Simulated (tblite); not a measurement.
A geometry optimisation, step by step.

C4H9ClOSi2.
Atom-mapped SMILES: `[CH2:1]=[CH:2][Si@H:3]([Cl:4])[C:5](=[CH2:6])[O:7][SiH3:8]` (hydrogens: H9, H10 on C1; H11 on C2; H12 on Si3; H13, H14 on C6; H15, H16, H17 on Si8)

Computed with GFN2-xTB (tblite), gas phase: L-BFGS steps from a force-field or distance-geometry start until the largest atomic force falls under 0.01 eV/Å. 6 of its 200 geometries are shown.

Step 0: E = -686.6747 eV, largest atomic force 1.963 eV/Å
```
atom  x, y, z in Å  |  force x, y, z in eV/Å
C1      2.497    1.203    0.452    0.206  -0.317  -0.472
C2      2.424    0.054   -0.227    0.294   0.700   0.380
Si3     1.194   -1.258    0.172    0.452  -1.084  -0.747
Cl4     1.167   -2.646   -1.405    0.086   0.516   0.640
C5     -0.518   -0.578    0.300   -1.080   0.440  -0.090
C6     -1.512   -1.460    0.364    0.356  -0.017   0.163
O7     -0.674    0.783    0.298   -1.885   0.432   0.339
Si8    -2.247    1.478    0.504    0.820  -0.509  -0.280
H9      3.276    1.901    0.134   -0.507   0.092   0.540
H10     1.798    1.438    1.267    0.644   0.008  -0.616
H11     3.123   -0.157   -1.023    0.096   0.191  -0.019
H12     1.466   -1.975    1.403    0.172  -0.241   0.221
H13    -1.239   -2.499    0.359   -0.241  -0.074  -0.029
H14    -2.541   -1.190    0.440   -0.233  -0.160   0.073
H15    -2.663    1.482    1.918    0.312  -0.038  -0.154
H16    -2.356    2.809   -0.095    0.497  -0.187   0.093
H17    -3.201    0.626   -0.222    0.012   0.250  -0.040
```

Step 40: E = -687.2365 eV, largest atomic force 0.147 eV/Å
```
atom  x, y, z in Å  |  force x, y, z in eV/Å
C1      2.428    1.306    0.415   -0.057  -0.038   0.022
C2      2.348    0.154   -0.238    0.011   0.047  -0.014
Si3     1.186   -1.281    0.155    0.002   0.135   0.015
Cl4     1.362   -2.602   -1.372   -0.003  -0.032  -0.014
C5     -0.651   -0.786    0.296   -0.010  -0.005  -0.050
C6     -1.623   -1.679    0.461    0.034   0.052   0.023
O7     -0.861    0.554    0.211   -0.047  -0.046   0.012
Si8    -2.163    1.506    0.439    0.045  -0.086  -0.028
H9      3.124    2.089    0.142   -0.079  -0.124  -0.005
H10     1.788    1.523    1.255   -0.007   0.005   0.002
H11     3.019    0.003   -1.078   -0.011  -0.003  -0.001
H12     1.562   -1.979    1.388    0.046  -0.009   0.024
H13    -1.393   -2.730    0.516   -0.006   0.099  -0.021
H14    -2.663   -1.400    0.540    0.066   0.034   0.000
H15    -2.584    1.423    1.836   -0.021   0.013   0.070
H16    -1.597    2.800    0.080    0.019  -0.072   0.000
H17    -3.292    1.111   -0.406    0.018   0.030  -0.035
```

Step 80: E = -687.2583 eV, largest atomic force 0.020 eV/Å
```
atom  x, y, z in Å  |  force x, y, z in eV/Å
C1      2.268    1.301    0.403    0.002  -0.004  -0.001
C2      2.268    0.168   -0.285    0.013  -0.001   0.005
Si3     1.214   -1.328    0.154    0.004  -0.003   0.004
Cl4     1.388   -2.703   -1.323    0.002  -0.002   0.001
C5     -0.614   -0.822    0.311    0.004   0.000   0.014
C6     -1.613   -1.677    0.485   -0.002   0.004  -0.001
O7     -0.784    0.522    0.264    0.012   0.003   0.016
Si8    -2.058    1.515    0.437    0.000   0.000   0.002
H9      2.879    2.146    0.124   -0.004  -0.002  -0.002
H10     1.649    1.433    1.274    0.003   0.013  -0.001
H11     2.910    0.093   -1.155    0.001   0.000  -0.011
H12     1.651   -1.963    1.403    0.006  -0.003  -0.009
H13    -1.426   -2.735    0.508   -0.009  -0.001   0.005
H14    -2.633   -1.348    0.596   -0.009  -0.001  -0.014
H15    -2.627    1.394    1.781   -0.003  -0.002  -0.001
H16    -1.379    2.783    0.213   -0.006  -0.008   0.005
H17    -3.099    1.232   -0.551   -0.013   0.007  -0.011
```

Step 119: E = -687.2632 eV, largest atomic force 0.045 eV/Å
```
atom  x, y, z in Å  |  force x, y, z in eV/Å
C1      2.274    1.325    0.318    0.010  -0.023  -0.002
C2      2.248    0.164   -0.321   -0.003   0.007   0.004
Si3     1.221   -1.322    0.214   -0.004   0.013  -0.027
Cl4     1.341   -2.742   -1.227    0.014  -0.007   0.005
C5     -0.607   -0.831    0.405   -0.003   0.010   0.003
C6     -1.628   -1.678    0.443    0.012   0.000  -0.006
O7     -0.755    0.513    0.516   -0.026   0.002  -0.010
Si8    -2.045    1.502    0.494   -0.027  -0.004  -0.036
H9      2.877    2.155   -0.018   -0.015  -0.005  -0.015
H10     1.688    1.501    1.205    0.003  -0.015  -0.002
H11     2.855    0.057   -1.214   -0.003  -0.012   0.015
H12     1.711   -1.913    1.462    0.018  -0.003   0.021
H13    -1.464   -2.736    0.348   -0.002   0.011  -0.001
H14    -2.645   -1.339    0.560    0.021  -0.009  -0.009
H15    -2.873    1.310    1.687    0.004   0.018   0.005
H16    -1.341    2.774    0.466   -0.009   0.011   0.029
H17    -2.864    1.272   -0.699    0.010   0.007   0.023
```

Step 159: E = -687.2864 eV, largest atomic force 0.193 eV/Å
```
atom  x, y, z in Å  |  force x, y, z in eV/Å
C1      2.343    1.313   -0.014    0.012   0.041   0.031
C2      2.216    0.062   -0.429   -0.052  -0.042  -0.008
Si3     1.222   -1.260    0.473    0.057   0.002   0.133
Cl4     1.469   -3.050   -0.441    0.012   0.007  -0.042
C5     -0.620   -0.803    0.418    0.071   0.041   0.058
C6     -1.602   -1.620    0.065   -0.064  -0.061  -0.037
O7     -0.818    0.480    0.819   -0.016   0.040   0.009
Si8    -2.100    1.483    0.771    0.006  -0.178  -0.075
H9      2.894    2.056   -0.570    0.021  -0.009  -0.020
H10     1.899    1.654    0.905   -0.040  -0.004   0.018
H11     2.686   -0.221   -1.362    0.046  -0.009  -0.079
H12     1.686   -1.429    1.857   -0.063   0.050  -0.047
H13    -1.383   -2.628   -0.232   -0.014  -0.026  -0.011
H14    -2.636   -1.318    0.064   -0.001   0.037  -0.016
H15    -3.259    0.906    1.449   -0.055   0.006   0.051
H16    -1.543    2.614    1.484    0.078   0.097   0.053
H17    -2.461    1.772   -0.617    0.002   0.008  -0.017
```

Step 199: E = -687.3027 eV, largest atomic force 0.008 eV/Å
```
atom  x, y, z in Å  |  force x, y, z in eV/Å
C1      2.367    1.284   -0.088   -0.002  -0.001  -0.003
C2      2.247    0.004   -0.408    0.000  -0.008   0.001
Si3     1.214   -1.233    0.571   -0.003   0.005  -0.003
Cl4     1.536   -3.086   -0.177    0.000  -0.002  -0.001
C5     -0.619   -0.788    0.371   -0.001   0.002   0.007
C6     -1.570   -1.548   -0.155    0.002  -0.002  -0.002
O7     -0.840    0.467    0.844    0.002   0.002  -0.002
Si8    -2.148    1.433    0.888    0.001   0.003   0.004
H9      2.948    1.976   -0.678    0.002   0.005  -0.001
H10     1.882    1.698    0.781   -0.007   0.003  -0.002
H11     2.754   -0.355   -1.297    0.006   0.000   0.002
H12     1.566   -1.234    1.992   -0.002  -0.002   0.000
H13    -1.344   -2.534   -0.515    0.000   0.001   0.002
H14    -2.590   -1.209   -0.238   -0.002  -0.001  -0.001
H15    -3.205    0.850    1.717    0.001   0.000  -0.005
H16    -1.535    2.608    1.488    0.002  -0.006   0.001
H17    -2.669    1.679   -0.458    0.001  -0.001   0.003
```

**Question.** Summarise the path.

**Answer.** The energy falls by 0.6280 eV from step 0 to step 199; nine tenths of that is first reached at step 42. It rises by more than 0.2 meV at step 125. The largest force goes from 1.963 to 0.008 eV/Å. Among the bonds O7–Si8 changes most, from 1.731 to 1.626 Å; the atoms move by 0.844 Å rms after alignment.

The cost below is that of the whole relaxation. The run took 2.0 s of wall time on an Arm Neoverse V1 with one thread, shared host.
